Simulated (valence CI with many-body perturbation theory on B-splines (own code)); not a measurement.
**Bk46+: magnetic and hyperfine properties of the levels**

Computed by valence CI with perturbative core correlation (CI+MBPT): five valence electrons over a frozen Dirac-Fock core [Kr] 4d10, a basis of 7 s, 7 p, 7 d, 7 f, 4 g, 2 h functions for each j, with the one-electron correlation potential Σ1, the two-electron term Σ2, the three-electron term Σ3, Breit, model QED; selected CI, second order for the rest, scaled by the run's own slope (own B-spline code, finite nucleus).

No measured spectrum was set against this ion. As an estimate, large intervals hold to a few tenths of a per cent, small ones and those within an open d or f shell to about a per cent. Among the levels kept, up to 920 cm⁻¹ of a level comes from second order outside the variational space, and about a tenth of that is noise between levels of different J, which matters for small intervals. Only levels of the ground parity were solved; by the run's estimate the other parity begins above the list, which can be wrong where configurations are misplaced.

A/g_I is the dipole constant over the nuclear g factor μ/I (μ in nuclear magnetons, uniformly magnetised nucleus), B/Q the quadrupole constant per barn. Both hold the static response of the core; the bare values leave it out. Large factors of s and p1/2 electrons are usually good to 5 to 10 %; those of open d and f shells near neutrality can be off by tens of per cent, and small factors of p3/2, d and f electrons come from cancelling terms and can be off by a factor of two or in sign, in half-filled shells by more. B is blank for J = 1/2, where it vanishes, and for nearly pure S terms. Energies count from the lowest level.

Levels are named by their leading jj configuration (3d3/2^4 stands for four electrons in 3d with j = 3/2), which in mixed levels can hold well under half, so a name can repeat and another be missing. Letters in brackets count levels of one name in rising energy.

| Level | E (cm⁻¹) | g | A/g_I (MHz) | A/g_I bare | B/Q (MHz/b) | B/Q bare |
| --- | --- | --- | --- | --- | --- | --- |
| (4f5/2^5) J=5/2 | 0 | 0.730 | 16300 | 15600 | -15700 | -14400 |
| (4f5/2^4 4f7/2) J=7/2 [a] | 118410 | 0.962 | 11100 | 11100 | -13100 | -12000 |
| (4f5/2^4 4f7/2) J=5/2 [a] | 130440 | 0.910 | 13000 | 12900 | -9250 | -8340 |
| (4f5/2^4 4f7/2) J=3/2 [a] | 137490 | 0.843 | 15400 | 15200 | -4530 | -4020 |
| (4f5/2^4 4f7/2) J=1/2 | 151720 | -0.118 | 36500 | 33100 |  |  |
| (4f5/2^4 4f7/2) J=15/2 | 161820 | 0.993 | 11400 | 11700 | 3600 | 2920 |
| (4f5/2^4 4f7/2) J=9/2 [a] | 163700 | 1.007 | 10800 | 11100 | -7180 | -6640 |
| (4f5/2^4 4f7/2) J=11/2 [a] | 177010 | 1.007 | 11100 | 11400 | -2050 | -2010 |
| (4f5/2^4 4f7/2) J=13/2 | 182510 | 0.999 | 11300 | 11600 | -1680 | -1750 |
| (4f5/2^4 4f7/2) J=7/2 [b] | 190220 | 1.097 | 9060 | 9700 | 550 | 449 |
| (4f5/2^4 4f7/2) J=9/2 [b] | 212330 | 1.105 | 9210 | 9910 | 10500 | 9440 |
| (4f5/2^4 4f7/2) J=5/2 [b] | 230070 | 1.288 | 5290 | 6650 | 1400 | 1170 |
| (4f5/2^4 4f7/2) J=11/2 [b] | 238260 | 1.135 | 8940 | 9800 | 19200 | 17300 |
| (4f5/2^4 4f7/2) J=3/2 [b] | 251620 | 1.550 | -1270 | 888 | 8260 | 7400 |
| (4f5/2^3 4f7/2^2) J=9/2 [a] | 270880 | 1.011 | 9670 | 9850 | -9710 | -8890 |
| (4f5/2^3 4f7/2^2) J=5/2 [a] | 275910 | 0.905 | 13300 | 13300 | -11100 | -10000 |
| (4f5/2^3 4f7/2^2) J=15/2 [a] | 284050 | 1.063 | 9820 | 10300 | -2960 | -2960 |
| (4f5/2^3 4f7/2^2) J=3/2 [a] | 286400 | 0.744 | 16200 | 15600 | 135 | 60.7 |
| (4f5/2^3 4f7/2^2) J=11/2 [a] | 286900 | 1.034 | 9740 | 10100 | -7170 | -6580 |
| (4f5/2^3 4f7/2^2) J=13/2 [a] | 292760 | 1.049 | 9840 | 10300 | -5750 | -5360 |
| (4f5/2^3 4f7/2^2) J=1/2 [a] | 292970 | 0.230 | 33100 | 31400 |  |  |
| (4f5/2^3 4f7/2^2) J=7/2 [a] | 293680 | 1.017 | 9260 | 9410 | 592 | 539 |
| (4f5/2^3 4f7/2^2) J=17/2 [a] | 300740 | 1.016 | 10500 | 10800 | 10200 | 9070 |
| (4f5/2^3 4f7/2^2) J=7/2 [b] | 312370 | 1.008 | 11400 | 11800 | -975 | -894 |
| (4f5/2^3 4f7/2^2) J=5/2 [b] | 316830 | 1.120 | 7040 | 7560 | 2150 | 1990 |
| (4f5/2^3 4f7/2^2) J=9/2 [b] | 319630 | 1.073 | 8910 | 9370 | 9030 | 8100 |
| (4f5/2^3 4f7/2^2) J=15/2 [b] | 324860 | 1.001 | 10800 | 11100 | 1690 | 1510 |
| (4f5/2^3 4f7/2^2) J=9/2 [c] | 326900 | 1.032 | 10300 | 10600 | -1100 | -1040 |
| (4f5/2^4 4f7/2) J=7/2 [c] | 326980 | 1.312 | 5150 | 6630 | 16000 | 14400 |
| (4f5/2^3 4f7/2^2) J=19/2 | 327720 | 1.030 | 10400 | 10800 | 15200 | 13600 |
| (4f5/2^3 4f7/2^2) J=21/2 | 330310 | 1.034 | 10500 | 10900 | 20300 | 18200 |
| (4f5/2^3 4f7/2^2) J=3/2 [b] | 330750 | 1.522 | -4260 | -2690 | 7170 | 6460 |
| (4f5/2^3 4f7/2^2) J=11/2 [b] | 333970 | 1.039 | 10400 | 10800 | -1010 | -976 |
| (4f5/2^3 4f7/2^2) J=17/2 [b] | 334970 | 1.000 | 11200 | 11500 | -297 | -263 |
| (4f5/2^3 4f7/2^2) J=13/2 [b] | 336340 | 0.993 | 11400 | 11700 | -2420 | -2170 |
| (4f5/2^3 4f7/2^2) J=13/2 [c] | 339970 | 1.026 | 10400 | 10800 | 2020 | 1780 |
| (4f5/2^3 4f7/2^2) J=5/2 [c] | 348710 | 0.845 | 14900 | 14700 | 7160 | 6430 |
| (4f5/2^3 4f7/2^2) J=11/2 [c] | 348900 | 1.092 | 8660 | 9210 | 17900 | 16100 |
| (4f5/2^3 4f7/2^2) J=9/2 [d] | 348970 | 1.062 | 9970 | 10500 | 1600 | 1420 |
| (4f5/2^3 4f7/2^2) J=15/2 [c] | 362800 | 1.072 | 9450 | 9980 | 6510 | 5670 |

Timing: the calculation behind this took 5 min of wall time on one thread of Intel Xeon at 2.3 GHz. The host was shared with other jobs, which can slow a run.
